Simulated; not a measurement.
Values are calculated unless marked as measured or tabulated.
Question: Ra24+, configuration [Kr] 4d10 4f14 5s2 5p2. Level of theory: scalar-relativistic Kohn-Sham, SCAN, spin-polarised, spherical densities, finite nucleus; open shells are filled with parallel spins first (spin-orbit coupling, left out, can overturn this in heavy ions); meta-GGA in the generalised Kohn-Sham scheme; Fermi nuclear charge, rms radius 5.7211 fm (a radial shooting solver on a logarithmic mesh with Libxc functionals). Some entries of the table are withheld. Estimate them.

| orbital | occ. | eigenvalue (hartree) | r(max) (bohr) | <1/r> (bohr^-1) |
|---|---|---|---|---|
| 1s up | 1 | -3853.237 | 0.008783 | 113.5 |
| 1s down | 1 | -3853.216 | 0.008783 | 113.5 |
| 2s up | 1 | -727.5700 | 0.05161 | 26.75 |
| 2s down | 1 | -727.5566 | 0.05161 | 26.75 |
| 2p up | 3 | -616.6851 | 0.04362 | 22.84 |
| 2p down | 3 | -616.6647 | 0.04363 | 22.84 |
| 3s up | 1 | -197.2391 | 0.1456 | 9.907 |
| 3s down | 1 | -197.2234 | 0.1456 | 9.906 |
| 3p up | 3 | -165.9219 | 0.1473 | 8.791 |
| 3p down | 3 | -165.9035 | 0.1473 | 8.790 |
| 3d up | 5 | -136.8169 | 0.1204 | 8.189 |
| 3d down | 5 | -136.7959 | 0.1204 | 8.189 |
| 4s up | 1 | -64.49165 | 0.3250 | 4.318 |
| 4s down | 1 | -64.47003 | 0.3252 | 4.314 |
| 4p up | 3 | -54.12945 | 0.3447 | 3.852 |
| 4p down | 3 | -54.11102 | 0.3449 | 3.850 |
| 4d up | 5 | -43.02130 | 0.3478 | 3.491 |
| 4d down | 5 | -42.99138 | 0.3480 | 3.493 |
| 4f up | 7 | (1) | 0.3043 | 3.161 |
| 4f down | 7 | (2) | 0.3042 | 3.167 |
| 5s up | 1 | -28.36964 | 0.6613 | 2.061 |
| 5s down | 1 | -28.14325 | 0.6602 | 2.070 |
| 5p up | 2 | -24.79029 | 0.7194 | 1.862 |

Answer: 
(1) 4f up eigenvalue (hartree): -31.08141
(2) 4f down eigenvalue (hartree): -31.03603

The calculation behind this took 0.22 s of wall time on one thread (processor not recorded).
